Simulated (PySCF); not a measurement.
## Does the structure fit the spectrum?

A compound C₃H₂F₂O₂ gives the data below (simulated from a calculation) and was assigned the structure `O=C(O)C=C(F)F`.

13C{1H} NMR (computed): δ 163.6 (C, m, 2C), 41.1 (CH2, t, J = 61.3 Hz).

1H NMR (600 MHz, computed): δ 3.69 (t, J = 1.0 Hz, 2H).

[PySCF: B3LYP/pcJ-1 coupling constants; GFN2-xTB geometry; shieldings: GIAO PBE0/pcSseg-1; no relativistic terms; fast rotation and ring inversion assumed for equivalent nuclei; single conformer; no solvent model]

Chemical shifts δ = σref − σ; 1H (31.72 ppm) and 13C (186.93 ppm) vs TMS, all at this level.

**Question.** Compare with the shifts computed for the proposed structure, pairing carbons in order of shift.

**Answer.** Mapped SMILES: `[O:1]=[C:2]([OH:3])[CH:4]=[C:5]([F:6])[F:7]`. Each H is labelled by its parent atom.

| atom | computed for proposal | given list | difference |
| --- | --- | --- | --- |
| C5 | 176.7 | 163.6 | +13.1 |
| C2 | 166.7 | 163.6 | +3.1 |
| C4 | 80.2 | 41.1 | +39.1 |

The rms difference is 23.9 ppm and the largest +39.1 ppm at C4 (α carbon of a C=C–C=O unit). The proposal also would give 3 carbon signals, not 2. The carbon types in order of shift don't match either: C, C, CH for the proposal against C, C, CH2 in the data. The proposal doesn't fit.

**Question.** Which isomer fits?

**Answer.** `O=C(F)CC(=O)F`.

Carbon types of the structure: 2 × C, 1 × CH2, which accounts for all hydrogens. δC 163.6: carbonyl carbon. δC 41.1: sp3 CH2 α to a carbonyl; the adjacent C=O deshields it moderately. δH 3.69: hydrogen on an sp3 CH2 α to a carbonyl.

The shifts were computed for this structure.

Common functionals overestimate the size of one-bond C–F couplings by tens of Hz; these are unscaled. Splittings below 1 Hz are ignored in the labels, and close J values are merged. Shifts are as computed. Against solution values, carbons near 30 ppm lie about +3 ppm off and those near 130 ppm about +5 ppm. Of 1211 compounds with measured shifts, 218 miss one by over three times the rms of a fit or turn the order of signals round; such compounds aren't used in these exercises.

Wall time of the runs with 9 atoms in the input: PBE0/pcSseg-1 NMR shielding (2 runs), 12 to 19 s each; B3LYP/pcJ-1 indirect spin-spin coupling, 53 s. They ran on one thread of Arm Neoverse N1 (where recorded). This isn't a like-for-like benchmark. Some hosts were shared with other jobs, which can slow a run.
